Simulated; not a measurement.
`CO[SiH](O)O[SiH3]` + NH₃ → `CO[SiH](N)O` + `O[SiH3]`  (ligand exchange at the Si–O bond)

Calculated with an electronic-structure code (gas phase, PBE0-D4/def2-TZVP geometries, no zero-point term in ΔE). CCSD(T)/CBS adds triple-zeta CCSD(T) − MP2 to the extrapolated MP2 energy (def2 sets, frozen cores). This one scheme is used for every species. Each species was taken in one conformer, which may not be the lowest.

| species | CCSD/CBS(def2) energy (Eh) |
| --- | --- |
| `CO[SiH](O)O[SiH3]` | -846.68945 |
| NH₃ | -56.50119 |
| `CO[SiH](N)O` | -536.48531 |
| `O[SiH3]` | -366.67836 |

(1) Work out ΔE.

Largest T1 diagnostic among the species: 0.011.

Answers

(1) ΔE = (-536.48531) + (-366.67836) − (-846.68945) − (-56.50119) = 0.02697 Eh = +70.8 kJ/mol. CCSD(T)/CBS gives +69.9 kJ/mol.

The D4 term adds +5.0 kJ/mol with B3LYP and +3.3 kJ/mol with PBE0; it sums over pairs of atoms, weighted by their polarisabilities, and B3LYP, whose exchange is more repulsive, gets the larger term. In def2-TZVPP, CCSD(T) changes the Hartree–Fock value by −7.0 kJ/mol (the triples alone add −0.9 kJ/mol) and MP2 changes it by −8.2 kJ/mol. From PBE to PBE0 (25 % exact exchange), in def2-TZVPP and without D4, ΔE moves by +3.4 kJ/mol.

B3LYP here is the variant with VWN-RPA as its local correlation; programs differ in this.

Wall times of runs on species here: PBE0-D4/def2-TZVP relaxation (4 runs), 2.4 s to 2.2 min each. They ran on 2 to 4 threads of AMD EPYC 7R13 or Arm Neoverse V1 (where recorded), plus one NVIDIA H100 GPU for one of the runs. Some shared hosts and GPUs; development build.
